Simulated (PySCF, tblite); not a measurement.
Isomers of C7H6F2. Computed values, GFN2-xTB/tblite, gas phase, harmonic and unscaled. This tight-binding method is rough: wavenumbers can miss measured ones by several per cent, in bad cases by 10 to 20. One conformer each.

Electronic energies: PBE0/pcSseg-1 single points on the GFN2-xTB geometries (PySCF, gas phase).

```tsv
SMILES	electronic energy, lowest = 0 (kJ/mol)
F/C=C(/F)C#CC1CC1	30.5
C=C(F)C(=C)C#CCF	2.1
C=C(C)C#C/C(F)=C\F	4.1
C#CCC(=C)C=C(F)F	0.0
```

Q: How do GFN2-xTB zero-point energies change the relative energies?

A: 
```json
{"SMILES": "C#CCC(=C)C=C(F)F", "ZPE (kJ/mol)": "274.2", "of it from modes above 1550 cm⁻¹": "145.6", "electronic (kJ/mol)": "0.0", "with ZPE, lowest = 0 (kJ/mol)": "0.0", "lowest mode (cm⁻¹)": "40", "rings": "0"}
{"SMILES": "C=C(F)C(=C)C#CCF", "ZPE (kJ/mol)": "273.4", "of it from modes above 1550 cm⁻¹": "144.1", "electronic (kJ/mol)": "2.1", "with ZPE, lowest = 0 (kJ/mol)": "1.3", "lowest mode (cm⁻¹)": "21", "rings": "0"}
{"SMILES": "C=C(C)C#C/C(F)=C\\F", "ZPE (kJ/mol)": "273.8", "of it from modes above 1550 cm⁻¹": "144.2", "electronic (kJ/mol)": "4.1", "with ZPE, lowest = 0 (kJ/mol)": "3.8", "lowest mode (cm⁻¹)": "22", "rings": "0"}
{"SMILES": "F/C=C(/F)C#CC1CC1", "ZPE (kJ/mol)": "278.9", "of it from modes above 1550 cm⁻¹": "135.1", "electronic (kJ/mol)": "30.5", "with ZPE, lowest = 0 (kJ/mol)": "35.3", "lowest mode (cm⁻¹)": "25", "rings": "1"}
```

The zero-point energies span 5.5 kJ/mol, from `C=C(F)C(=C)C#CCF` to `F/C=C(/F)C#CC1CC1`. The order is unchanged.

Q: And how do the electronic energies of GFN2-xTB itself compare?

A: `C#CCC(=C)C=C(F)F` 17.3; `C=C(F)C(=C)C#CCF` 11.0; `C=C(C)C#C/C(F)=C\F` 4.7; `F/C=C(/F)C#CC1CC1` 0.0 kJ/mol, lowest = 0. Against the energies above, taken from the same isomer `C#CCC(=C)C=C(F)F`, the largest difference is 47.8 kJ/mol.

Wall time of the runs with 15 atoms in the input: PBE0/pcSseg-1 NMR shielding in PySCF (4 runs), 27 to 56 s each. They ran on one thread of Arm Neoverse N1 or Arm Neoverse V1. The hosts were shared with other jobs.
